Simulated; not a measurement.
Input (PBE-QIDH/def2-TZVPD):

Input:
```yaml
crystal:
  periodic: [false, false, false]
  atoms:
    - {symbol: Si, position_ang: [-0.35855426, -0.10157508, -0.14483880]}
    - {symbol: O, position_ang: [-0.54971084, -0.17916352, 1.36867792]}
    - {symbol: O, position_ang: [1.04414905, 0.31503848, -0.88421983]}
    - {symbol: H, position_ang: [1.06425394, 0.33505143, -1.84792149]}
basis:
  gaussian:
    orbitals: def2-TZVPD
hamiltonian:
  xc: {name: PBE-QIDH}
magnetization: {spin_polarized: true, initial_magnetization: 1}
correlation: {electrons: outside_noble_gas}
```

Output:

```
Functional definition: PBE-QIDH
integrals: 0.12 GiB planned
829 factors; integrals over basis functions are off by at most 1.3e-3 eV
mean field: 0.61 GiB planned
mean field evaluation 1: about -11966.3576 eV, gradient 4.4e1 eV
mean field evaluation 2: about -11966.3638 eV, gradient 4.4e1 eV
mean field evaluation 4: about -11973.3496 eV, gradient 9.0e0 eV
mean field evaluation 8: about -11973.6918 eV, gradient 2.1e-1 eV
mean field evaluation 16: about -11973.6929 eV, gradient 2.8e-3 eV
mean field -11973.69287837 eV, -440.0250972195 hartree, gradient 2.1e-6 eV, S^2 0.761915; 0 other end points of the search recorded, 0 dependent functions left out
7 core orbitals not correlated
reference -11973.69289366 eV, -440.0250977816 hartree; 9, 8 occupied and 116, 117 virtual orbitals, 829 factors
second order -17.71618427 eV of doubles, -0.00000000 eV of singles
Total energy: -11979.59828842 eV, -440.2421170361 hartree
```

It need not be the lowest isomer of its formula.
